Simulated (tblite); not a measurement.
C5H13FSi.
Atom-mapped SMILES: `[CH3:1][SiH2:2][C@@H:3]([CH3:4])[CH2:5][CH2:6][F:7]` (hydrogens: H8, H9, H10 on C1; H11, H12 on Si2; H13 on C3; H14, H15, H16 on C4; H17, H18 on C5; H19, H20 on C6)

Geometry (GFN2-xTB, Å), atoms numbered from 1 in this order:
```
atom  x, y, z in Å
C1    -2.0243   -1.1608    0.0543
Si2   -0.9875   -0.1685   -1.1840
C3     0.3697    0.8348   -0.2672
C4    -0.2458    2.0174    0.4793
C5     1.2038    0.0098    0.7145
C6     1.9751   -1.1240    0.0612
F7     1.1354   -2.1644   -0.2666
H8    -2.8716   -1.6215   -0.4439
H9    -1.4401   -1.9561    0.5067
H10   -2.4145   -0.5327    0.8508
H11   -0.3883   -1.0359   -2.2003
H12   -1.8375    0.8226   -1.8644
H13    1.0562    1.2404   -1.0189
H14   -0.9289    1.6704    1.2517
H15   -0.7998    2.6568   -0.2033
H16    0.5268    2.6181    0.9598
H17    1.9318    0.6600    1.2096
H18    0.5564   -0.4112    1.4863
H19    2.7254   -1.5423    0.7412
H20    2.4525   -0.8022   -0.8699
```

Method: GFN2-xTB as coded in tblite; computed harmonic values from a numerical Hessian at the method's own geometry, unscaled. Errors from tens to a few hundred cm⁻¹ against measured bands are possible. Modes of hydrogen on silicon can be 10 to 20 % off. One conformer, not necessarily the lowest.

Harmonic wavenumbers (cm⁻¹): 58.1, 78.2, 110.2, 134.6, 150.0, 208.0, 226.0, 300.6, 303.5, 387.8, 478.1, 506.1, 582.4, 615.9, 685.2, 770.7, 802.8, 829.4, 844.8, 885.0, 893.0, 968.1, 1010.1, 1038.2, 1081.9, 1108.6, 1154.3, 1177.6, 1237.6, 1291.3, 1309.9, 1334.9, 1351.4, 1369.2, 1419.9, 1447.9, 1474.3, 1482.5, 1492.5, 1507.7, 1513.9, 2188.6, 2257.4, 2920.1, 2937.6, 2945.4, 2951.4, 2988.4, 2996.0, 3025.3, 3029.8, 3038.3, 3047.5, 3049.8.

A = 2250, B = 1740, C = 1201 MHz; mass 120.077 u (most abundant isotopes); point group C1, symmetry number 1.

Q: Zero-point energy?

A: Half the sum of the wavenumbers: 36499 cm⁻¹ = 436.63 kJ/mol.

Q: What is S at 400 K and 1 bar for an ideal gas of classical rigid rotors and harmonic oscillators?

A: Translation 174.68, rotation 123.40, vibration 167.19: S = 465.3 J/(mol K).

Q: And Cp and H(400 K) − H(0)?

A: Cp = 204.24 J/(mol K), of which vibrations give 170.98 (their classical limit is 54 R = 449.0); H(400 K) − H(0) = 48.20 kJ/mol without the zero-point energy, 34.89 from vibrations.

Q: Which modes carry the vibrational entropy at 400 K?

A: 58.1 cm⁻¹: 21.35; 78.2 cm⁻¹: 18.89; 110.2 cm⁻¹: 16.06; 134.6 cm⁻¹: 14.43; 150.0 cm⁻¹: 13.54; 208.0 cm⁻¹: 10.92 J/(mol K); the other 48 give 72.00 together.

Q: What must be added to the electronic energy to get the Gibbs energy at 400 K and 1 bar?

A: ZPE + [H(400 K) − H(0)] − T·S = 436.63 + 48.20 − 186.10 = 298.73 kJ/mol.

Q: Blend soft modes into free rotors: weight 1/[1 + (100 cm⁻¹/ν̃)⁴] for the oscillator and the rest for a rotor with moment μB/(μ + B), μ = h/(8π²ν), B = 10⁻⁴⁴ kg m². What vibrational entropy results?

A: 156.17 J/(mol K) in place of 167.19, which changes −T·S at 400 K by +4.41 kJ/mol.

Hindered rotation and anharmonicity are outside this model. Other conformers, if any are populated, would add a mixing term that is left out. The structure is chiral; the term R ln 2 for an equal mix with its mirror image is left out.

Timing: the GFN2-xTB harmonic vibrations run behind this (20 atoms in its input) took 0.74 s of wall time on one thread of Arm Neoverse V1. The host was shared, so the time is rough.
